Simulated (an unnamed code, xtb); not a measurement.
Relative energy of two isomers of CH8ClNSi2

Structure X: `C[SiH2]N[SiH2]Cl`, a singlet. Structure Y: `C[Si@@H](Cl)N[SiH3]`, a singlet. Both are isolated molecules in the gas phase, relaxed with PBE0-D3(BJ)/def2-SVP; each stands in its lowest conformer found.

Task: Estimate which is lower in electronic energy at CCSD(T)/def2-SVP + ΔMP2/def2-TZVPP, and by roughly how much.

Result: Not settled: CCSD(T)/def2-SVP + ΔMP2/def2-TZVPP gives E(Y) − E(X) = −0.045 eV, but this leans on the basis-set step: CCSD(T) alone gives −0.039 eV.

The same difference at several levels:

| level | geometry | E(Y) − E(X) (eV) | departure from the last row (eV) | job, with rough time for the two |
| --- | --- | --- | --- | --- |
| PBE0-D3(BJ)/def2-SVP | PBE0-D3(BJ)/def2-SVP | −0.042 | +0.003 | optimisation, 3.5 min |
| HF/def2-SVP | PBE0-D3(BJ)/def2-SVP | −0.051 | −0.006 | part of the CCSD(T) run |
| MP2/def2-SVP | PBE0-D3(BJ)/def2-SVP | −0.042 | +0.003 | part of the CCSD(T) run |
| CCSD(T)/def2-SVP | PBE0-D3(BJ)/def2-SVP | −0.039 | +0.006 | single point |
| CCSD(T)/def2-SVP + ΔMP2/def2-TZVPP | PBE0-D3(BJ)/def2-SVP | −0.045 |  | single point, 26 s |

As drawn, both hold the same kinds of bond in the same numbers.

The largest departure from CCSD(T)/def2-SVP + ΔMP2/def2-TZVPP is that of CCSD(T)/def2-SVP, 0.006 eV. A small imaginary or near-zero mode remains, so no thermal terms are given. Levels run at GFN2-xTB geometries aren't shown. The last row adds to CCSD(T) the change of the MP2 difference between the two basis sets, here −0.006 eV.

The correlated steps freeze 17 core orbitals. Run with the unnamed code, xtb 6.7.1; the last row on 2 threads of Intel(R) Xeon(R) 6975P-C (Granite Rapids) on a shared host.

Wall times with 13 atoms in the input: unnamed code (10 runs), 0.16 s to 2.1 min each. They ran on 2 threads of Intel Xeon 6975P-C (Granite Rapids). Each time covers all that its run computed. The machines were shared with other jobs. The unnamed code was a development build.
